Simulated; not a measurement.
All-electron atom: Sr I in [Kr] 5s2. Method: scalar-relativistic Kohn-Sham, exchange-only r2SCAN, spin-unpolarised, spherical densities, finite nucleus; meta-GGA in the generalised Kohn-Sham scheme; Fermi nuclear charge, rms radius 4.224 fm; computed with a radial shooting solver on a logarithmic mesh with Libxc functionals.

Normalised radial functions P(r) = r R(r), r in bohr:

```
   r/bohr * 3s, o 3d, + 4d (the largest magnitude, 1.61, reaches the edge; | marks zero, & curves that meet)
 0.004444                             &   *
 0.006023                             &    *
 0.008162                             &     *
  0.01106                             &       *
  0.01499                             &       *
  0.02032                             &        *
  0.02754                             &       *
  0.03732                             +o   *
  0.05058                             &o
  0.06855                      *      +  o
   0.0929                *            |+   o
   0.1259              *              |+       o
   0.1693                    *        | +          o
   0.2294                             |  + *             o
   0.3109                             |  +                *  o
   0.4214                             |  +                    o  *
   0.5711                             |+                  o  *
    0.774                           + |           *o
    1.049                        +    |   * o
    1.422                      +      |*o
    1.927                     +       *o
    2.611                     +       &
    3.539                      +      &
    4.796                       +     &
      6.5                         +   &
    8.809                           + &
    11.94                            +&
    16.18                             &
```

3s: eigenvalue -341.15 eV, 2 radial nodes at r = 0.0502, 0.210 bohr, <r> = 0.491 bohr, 90 % of the charge inside 0.727 bohr. 3d: eigenvalue -129.25 eV, 0 radial nodes, <r> = 0.498 bohr, 90 % of the charge inside 0.807 bohr. 4d (empty): eigenvalue -0.220 eV, 1 radial node at r = 0.654 bohr, <r> = 3.74 bohr, 90 % of the charge inside 6.56 bohr.

The calculation behind this took 0.19 s (wall time) on one thread (processor not recorded).
